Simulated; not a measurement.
`F[CH2][GeH2][Cl]` → `FCCl` + `[GeH2]`  (germylene formation by 1,1-elimination)

Computed with an electronic-structure code on PBE0-D4/def2-TZVP structures; ΔE is electronic, products minus reactants. CCSD(T)/CBS adds triple-zeta CCSD(T) − MP2 to the extrapolated MP2 energy (def2 sets, frozen cores). This one scheme is used for every species. DFT in def2-TZVPP. B3LYP here is the variant with VWN-RPA as its local correlation; programs differ in this. For Ge outer-core shells are correlated without core-valence functions, which leaves a few kJ/mol of doubt a bond. Scalar relativity is left out up to krypton. Each species was taken in one conformer, which may not be the lowest.

`F[CH2][GeH2][Cl]`:

```xyz
8

F    -1.005    1.641    0.433
C    -0.630    0.356    0.769
Ge    0.420   -0.462   -0.683
Cl    2.357    0.481   -0.704
H    -0.036    0.390    1.686
H    -1.533   -0.236    0.954
H     0.648   -1.955   -0.403
H    -0.221   -0.215   -2.053
```

`FCCl`:

Cartesian coordinates in Å:
```
F -0.945 -0.225 0.948
C -0.039 -0.119 -0.052
Cl 0.878 1.384 0.101
H -0.560 -0.094 -1.009
H 0.666 -0.946 0.012
```

`[GeH2]`:

```xyz
3

Ge    0.028   -0.180   -0.725
H     0.408    1.115    0.124
H    -0.436   -0.935    0.601
```

```
        level  ΔE (eV)
     B3LYP-D4     2.60
       B2PLYP     2.69
        B3LYP     2.49
MP2/CBS(def2)     2.97
```

Q: What does CCSD(T)/CBS give? (An estimate is asked.)

A: The calculation gave: +2.77 eV. The listed levels differ from it by -0.17, -0.08, -0.28, 0.20 eV.

Largest T1 diagnostic among the species: 0.012.

The D4 term adds +0.12 eV with B3LYP and +0.06 eV with PBE0; it sums over pairs of atoms, weighted by their polarisabilities, and B3LYP, whose exchange is more repulsive, gets the larger term. From PBE to PBE0 (25 % exact exchange), in def2-TZVPP and without D4, ΔE moves by +0.14 eV. In def2-TZVPP, CCSD(T) changes the Hartree–Fock value by +0.24 eV (the triples alone add +0.03 eV) and MP2 changes it by +0.43 eV.

CCSD(T)/CBS has its own doubt, a few kJ/mol and more with outer-core shells, so smaller differences from it don't rank the levels.

Wall-clock times of runs on species here (3 to 8 atoms): PBE0-D4/def2-TZVPP single point (3 runs), 0.55 to 2.6 s each; B3LYP-D4/def2-TZVPP single point (3 runs), 0.7 to 3.7 s each; CCSD(T)/def2-TZVPP single point (3 runs), 1.2 to 99 s each; PBE0-D4/def2-TZVP vibrational analysis (2 runs), 3 to 9.5 s each; PBE0-D4/def2-TZVP relaxation (2 runs), 2.7 to 19 s each. They ran on 2 to 4 threads of Arm Neoverse V1 or Arm Neoverse V2 (where recorded). Some hosts were shared, and the program was a development build.
